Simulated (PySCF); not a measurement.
First hyperpolarisability: benzenepropanethiol (SMILES SCCCc1ccccc1)

Molfile (atoms numbered from 1):
```
C9H12S
     RDKit          3D

 22 22  0  0  0  0  0  0  0  0999 V2000
    3.0457    1.3363   -0.3422 S   0  0  0  0  0  0  0  0  0  0  0  0
    2.2064    0.4880    1.0338 C   0  0  0  0  0  0  0  0  0  0  0  0
    1.8899   -0.9801    0.7947 C   0  0  0  0  0  0  0  0  0  0  0  0
    0.9984   -1.2558   -0.4185 C   0  0  0  0  0  0  0  0  0  0  0  0
   -0.3452   -0.5844   -0.3259 C   0  0  0  0  0  0  0  0  0  0  0  0
   -1.3655   -1.1335    0.4609 C   0  0  0  0  0  0  0  0  0  0  0  0
   -2.5968   -0.4945    0.5865 C   0  0  0  0  0  0  0  0  0  0  0  0
   -2.8299    0.7117   -0.0737 C   0  0  0  0  0  0  0  0  0  0  0  0
   -1.8237    1.2695   -0.8601 C   0  0  0  0  0  0  0  0  0  0  0  0
   -0.5931    0.6260   -0.9845 C   0  0  0  0  0  0  0  0  0  0  0  0
    4.1536    0.5616   -0.3549 H   0  0  0  0  0  0  0  0  0  0  0  0
    1.2772    1.0639    1.1728 H   0  0  0  0  0  0  0  0  0  0  0  0
    2.8011    0.6135    1.9509 H   0  0  0  0  0  0  0  0  0  0  0  0
    1.4007   -1.3689    1.7056 H   0  0  0  0  0  0  0  0  0  0  0  0
    2.8320   -1.5457    0.6865 H   0  0  0  0  0  0  0  0  0  0  0  0
    1.5195   -0.9136   -1.3260 H   0  0  0  0  0  0  0  0  0  0  0  0
    0.8636   -2.3451   -0.5149 H   0  0  0  0  0  0  0  0  0  0  0  0
   -1.1923   -2.0819    0.9787 H   0  0  0  0  0  0  0  0  0  0  0  0
   -3.3820   -0.9426    1.2008 H   0  0  0  0  0  0  0  0  0  0  0  0
   -3.7957    1.2135    0.0224 H   0  0  0  0  0  0  0  0  0  0  0  0
   -1.9974    2.2131   -1.3835 H   0  0  0  0  0  0  0  0  0  0  0  0
    0.1964    1.0674   -1.5993 H   0  0  0  0  0  0  0  0  0  0  0  0
  1  2  1  0
  2  3  1  0
  3  4  1  0
  4  5  1  0
  5  6  2  0
  6  7  1  0
  7  8  2  0
  8  9  1  0
  9 10  2  0
 10  5  1  0
  1 11  1  0
  2 12  1  0
  2 13  1  0
  3 14  1  0
  3 15  1  0
  4 16  1  0
  4 17  1  0
  6 18  1  0
  7 19  1  0
  8 20  1  0
  9 21  1  0
 10 22  1  0
M  END
```

Level of theory: quadratic response CAM-B3LYP/def2-SVPD first hyperpolarisability, Taylor convention, gas phase (PySCF 2.14.0). Geometry: PBE0-D3(BJ)/def2-SVP.

Task: What is the first hyperpolarisability, and how does it disperse?

Result: In 10⁻³⁰ esu, Taylor convention; the vector part is βᵢ = ⅓ Σⱼ (βᵢⱼⱼ + βⱼᵢⱼ + βⱼⱼᵢ); β∥ is 3/5 of the vector part along the dipole, the dipole points from − to +:
```csv
process,λ (nm),β vector norm,β∥,β HRS,depolarisation ratio
"static β(0;0,0)",∞,1.34,0.51,0.55,5.21
"second harmonic β(−2ω;ω,ω)",1907,1.40,0.54,0.58,5.15
"Pockels β(−ω;ω,0)",1907,1.36,0.52,–,–
"second harmonic β(−2ω;ω,ω)",1064,1.57,0.59,0.65,5.02
"Pockels β(−ω;ω,0)",1064,1.41,0.54,–,–
```

Task: Which lowest excitations, dipole and polarisabilities go with it?

Result: S1 5.40 eV (f = 0.002); S2 5.56 eV (f = 0.009); S3 6.05 eV (f = 0.023); dipole 1.67 D; isotropic α 123.8 au static, 124.2 au at 1907 nm, 125.2 au at 1064 nm, 125.5 au at 953.5 nm, 129.4 au at 532 nm.

The PySCF run behind this (22 atoms in its input) took 2.3 min (wall time) on one thread of Arm Neoverse V2, with a peak memory of 1.4 GiB. The host was shared with other jobs.
